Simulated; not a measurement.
The numbers below are computed, except where a source is named.
Dispersion coefficients C6 (hartree bohr^6) between ground-configuration atoms and ions, from the Casimir-Polder integral (3/pi) of alpha_A(iw) alpha_B(iw). Code: a radial shooting solver on a logarithmic mesh with Libxc functionals. Model: scalar-relativistic Kohn-Sham, LDA (Slater exchange, VWN5 correlation), spin-polarised, spherical densities, finite nucleus; open shells are filled with parallel spins first (spin-orbit coupling, left out, can overturn this in heavy ions); Fermi nuclear charge, rms radius of each element as measured or else 0.836 A^(1/3) + 0.57 fm. Response by self-consistent Sternheimer equations with the Hartree and adiabatic LDA kernel, the relativistic mass of each level held fixed and spin-orbit coupling left out. For heavy and open-shell atoms this level of theory can miss by tens of per cent.

C6,Lr+,Be,Sm,Os,Pa2+,Hs,Rn3+,Xe
Lr+,466.7,,,,,,,
Be,335.4,263.6,,,,,,
Sm,1047,840.2,2769,,,,,
Os,518.1,374.1,1165,576.2,,,,
Pa2+,274.4,182.6,567.3,303.7,172.3,,,
Hs,515.0,360.3,1113,572.1,309.5,574.2,,
Rn3+,176.7,110.1,335.3,195.0,115.8,202.7,80.17,
Xe,370.2,251.6,767.0,411.5,227.2,417.1,151.3,306.3

Static polarisabilities (bohr^3): Lr+ ([Rn] 5f14 7s2) 45.86, Be ([He] 2s2) 43.77, Sm ([Xe] 4f6 6s2) 174.4, Os ([Xe] 4f14 5d6 6s2) 51.38, Pa2+ ([Rn] 5f2 6d1) 23.57, Hs ([Rn] 5f14 6d6 7s2) 45.77, Rn3+ ([Hg] 6p3) 11.01, Xe ([Xe]) 28.72. The combination rule 2 Ca Cb / ((alpha_b/alpha_a) Ca + (alpha_a/alpha_b) Cb) gives 1032 for Lr+-Sm, against 1047 from the integral.

Time and hardware: 8 timed runs behind this took 0.2 to 2.8 s of wall time each (median 2.1 s), on one thread (processor not recorded).
